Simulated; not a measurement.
The numbers below are computed, except where a source is named.
Exchange energies: the exact (Fock) value of the Kohn-Sham orbitals and density-functional approximations, as 100 (|E| - |E exact|)/|E exact|, negative where the magnitude is too small. Species: Ar [Ar]; Og [Rn] 5f14 6d10 7s2 7p6; Xe [Xe]; S4+ [Ne] 3s2. Code: a radial shooting solver on a logarithmic mesh with Libxc functionals. Model: non-relativistic Kohn-Sham, LDA (Slater exchange, Perdew-Wang correlation), spin-polarised, spherical densities, point nucleus. Every spin shell is full or empty, so the densities are truly spherical. Functionals are evaluated on that one density, not self-consistently.

functional             Ar        Og        Xe       S4+
exact (hartree)  -30.0926  -645.651  -178.945  -23.4550
LDA                 -7.58     -3.22     -4.71     -8.17
B88                 0.00     +0.01     +0.01     +0.06
PBE                 -0.52     -0.35     -0.43     -0.49
revPBE              -0.16     -0.30     -0.31     -0.04
PW91                -0.10     0.00     -0.02     -0.07
AM05                -6.69     -3.08     -4.41     -7.09
SOGGA               -3.39     -1.57     -2.23     -3.57
G96                 +0.11     +0.45     +0.35     +0.13
APBE                +0.57     +0.14     +0.28     +0.68
SCAN                +0.32     -0.09     +0.15     +0.25
r2SCAN              +0.04     -0.30     -0.13     -0.01
MS2                 +0.04     -0.71     -0.62     +0.15
Tao-Mo              -0.19     -0.84     -0.83     -0.07
MVS                 -0.16     -0.03     +0.05     -0.31

Timing: 4 timed runs behind this took 0.1 to 0.33 s of wall time each, on one thread (processor not recorded).
